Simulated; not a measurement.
Ionisation ladder of thorium, from Th to Th21+. Each ion is in the ground configuration listed by NIST, and IE = E(next ion) - E(this ion). Calculated with a radial shooting solver on a logarithmic mesh with Libxc functionals: Dirac Kohn-Sham, exchange-only PBE, spin-unpolarised, spherical densities, finite nucleus; open shells fill j = l - 1/2 first; Fermi nuclear charge, rms radius 5.7848 fm.

\begin{tabular}{lrrrrrrrr}
species & configuration & IE, Delta-SCF (eV) & -e(HOMO) (eV) & HOMO & <r> HOMO (bohr) & IE, NIST (eV) & kind & error (eV) \\ \hline
Th & [Rn] 6d2 7s2 & 5.581 & 2.501 & 6d3/2 & 3.16 & 6.307 & exp. & -0.725 \\
Th+ & [Rn] 6d1 7s2 & 11.780 & 8.889 & 6d3/2 & 2.84 & 12.1 & exp. & -0.320 \\
Th2+ & [Rn] 5f1 6d1 & 17.048 & 12.618 & 5f5/2 & 1.67 & 18.32 & semi-emp. & -1.272 \\
Th3+ & [Rn] 5f1 & 28.081 & 21.572 & 5f5/2 & 1.59 & 28.65 & exp. & -0.567 \\
Th4+ & [Rn] & 57.329 & 51.492 & 6p3/2 & 1.88 & 58 & theory & -0.671 \\
Th5+ & [Hg] 6p5 & 69.286 & 63.238 & 6p3/2 & 1.83 & 69 & theory & +0.186 \\
Th6+ & [Hg] 6p4 & 81.639 & 75.399 & 6p3/2 & 1.79 & 82 & theory & -0.361 \\
Th7+ & [Hg] 6p3 & 94.357 & 87.939 & 6p3/2 & 1.75 & 95 & theory & -0.643 \\
Th8+ & [Hg] 6p2 & 118.43 & 111.26 & 6p1/2 & 1.57 & 118 & theory & +0.4 \\
Th9+ & [Hg] 6p1 & 132.99 & 125.65 & 6p1/2 & 1.54 & 133 & theory & 0.0 \\
Th10+ & [Hg] & 167.82 & 159.80 & 6s1/2 & 1.41 & 165 & theory & +2.8 \\
Th11+ & [Xe] 4f14 5d10 6s1 & 184.06 & 175.89 & 6s1/2 & 1.39 & 181 & theory & +3.1 \\
Th12+ & [Xe] 4f14 5d10 & 260.72 & 248.67 & 5d5/2 & 0.908 & 262 & theory & -1.3 \\
Th13+ & [Xe] 4f14 5d9 & 285.16 & 272.86 & 5d5/2 & 0.896 & 285 & theory & +0.2 \\
Th14+ & [Xe] 4f14 5d8 & 310.09 & 297.55 & 5d5/2 & 0.884 & 310 & theory & +0.1 \\
Th15+ & [Xe] 4f14 5d7 & 335.48 & 322.71 & 5d5/2 & 0.873 & 336 & theory & -0.5 \\
Th16+ & [Xe] 4f14 5d6 & 361.32 & 348.32 & 5d5/2 & 0.862 & 362 & theory & -0.7 \\
Th17+ & [Xe] 4f14 5d5 & 387.60 & 374.39 & 5d5/2 & 0.852 & 389 & theory & -1.4 \\
Th18+ & [Xe] 4f14 5d4 & 423.46 & 409.77 & 5d3/2 & 0.823 & 424 & theory & -0.5 \\
Th19+ & [Xe] 4f14 5d3 & 451.11 & 437.22 & 5d3/2 & 0.814 & 451 & theory & +0.1 \\
Th20+ & [Xe] 4f14 5d2 & 479.17 & 465.07 & 5d3/2 & 0.805 & 480 & theory & -0.8 \\
Th21+ & [Xe] 4f14 5d1 & 507.61 & 493.32 & 5d3/2 & 0.797 & 508 & theory & -0.4 \\
\end{tabular}

Reference values: NIST Atomic Spectra Database (exp. = measured, semi-emp. = semi-empirical, theory = theoretical value adopted there). Errors are taken from the NIST values before rounding. The ionisation energy per charge of the ion left behind rises most, in proportion, at Th4+ ([Rn]), from 7.020 to 11.466 eV. Against the entries that are not theoretical the mean signed error is -5.8 % and the largest -11.5 %. Spin polarisation and multiplet splitting are left out, so open shells lie too high by an amount that depends on their filling.

Beside tabulated values, note that spin-unpolarised runs miss the spin-polarisation part of the exchange energy of open shells.

Cost: 23 timed runs behind this took 0.12 to 0.19 s of wall time each (median 0.15 s), on one thread (processor not recorded).
